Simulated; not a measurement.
Reactions of C₄H₈S (`C=C(C)CS`).

Isolated molecules relaxed with PBE0-D4/def2-TZVP; ΔE leaves out vibrations. CCSD(T)/CBS adds triple-zeta CCSD(T) − MP2 to the extrapolated MP2 energy (def2 sets, frozen cores). This one scheme is used for every species. Elements past krypton have def2 core potentials. For Y outer-core shells are correlated without core-valence functions, which leaves a few kJ/mol of doubt a bond. Each species was taken in one conformer, which may not be the lowest.

Question: Order these by ΔE at CCSD(T)/CBS, lowest first. (Estimate.)
A. `C=C(C)CS` + `[AlH3]` → `C=[C](C)[AlH2]` + CH₃SH
B. `C=C(C)CS` + `C=N` → `C=NC(=C)C` + CH₃SH
C. `C=C(C)CS` + `CCN` → `CCNCS` + `C=CC`
D. `C=C(C)CS` + `[OH][Y]([OH])[OH]` → `C[O][Y]([OH])[OH]` + `C=CCS`
E. `C=C(C)CS` + `OCCO` → `COCCO` + `C=CCS`
F. `C=C(C)CS` + H₂ → `C=CCS` + CH₄

Answer: F (-11.6 kcal/mol), A (-6.1 kcal/mol), B (+1.3 kcal/mol), C (+9.1 kcal/mol), E (+13.8 kcal/mol), D (+17.9 kcal/mol).

Largest T1 diagnostic: 0.014, for `[OH][Y]([OH])[OH]`.

Wall-clock times of runs on species here: PBE0-D4/def2-TZVP vibrational analysis (11 runs), 0.15 s to 2.5 min each. They ran on 2 to 4 threads of various Arm Neoverse and Intel Xeon processors (where recorded). Some shared hosts; development build.
